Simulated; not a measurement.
All-electron atom: Mn+ in [Ar] 3d5 4s1.

Calculated with a radial shooting solver on a logarithmic mesh with Libxc functionals: Dirac Kohn-Sham, AM05, spin-unpolarised, spherical densities, point nucleus; open shells fill j = l - 1/2 first.

Energy parts (hartree):
part                       energy
total                 -1156.01444
kinetic                1170.41676
electron-nucleus      -2756.92195
Hartree                 480.22685
exchange-correlation    -49.73611

Orbitals (lengths in bohr, moments of r in powers of bohr; r(max) is where P^2 peaks; r(90%) holds 90 % of the orbital's charge):
| orbital | occ. | eigenvalue (hartree) | <r> | r(90%) | <1/r> | r(max) |
|---|---|---|---|---|---|---|
| 1s1/2 | 2 | -236.0284 | 0.06099 | 0.109 | 24.89 | 0.03993 |
| 2s1/2 | 2 | -27.56883 | 0.2797 | 0.434 | 5.314 | 0.2329 |
| 2p1/2 | 2 | -23.67597 | 0.2453 | 0.403 | 5.261 | 0.1868 |
| 2p3/2 | 4 | -23.29378 | 0.2483 | 0.407 | 5.175 | 0.1892 |
| 3s1/2 | 2 | -3.44128 | 0.8533 | 1.28 | 1.662 | 0.7371 |
| 3p1/2 | 2 | -2.33192 | 0.8995 | 1.39 | 1.535 | 0.7479 |
| 3p3/2 | 4 | -2.28522 | 0.9086 | 1.40 | 1.515 | 0.7550 |
| 3d3/2 | 4 | -0.55020 | 1.183 | 2.07 | 1.145 | 0.7595 |
| 3d5/2 | 1 | -0.54576 | 1.188 | 2.08 | 1.140 | 0.7621 |
| 4s1/2 | 1 | -0.43425 | 2.803 | 4.18 | 0.4646 | 2.379 |

The highest occupied level is 4s1/2 at -11.816 eV. Summed over all electrons, <r^2> = 26.37 bohr^2, which gives a Langevin (diamagnetic) susceptibility term of -20.9 x 10^-6 cm^3/mol.

Run time: the run behind this took 0.1 s on one thread (processor not recorded).
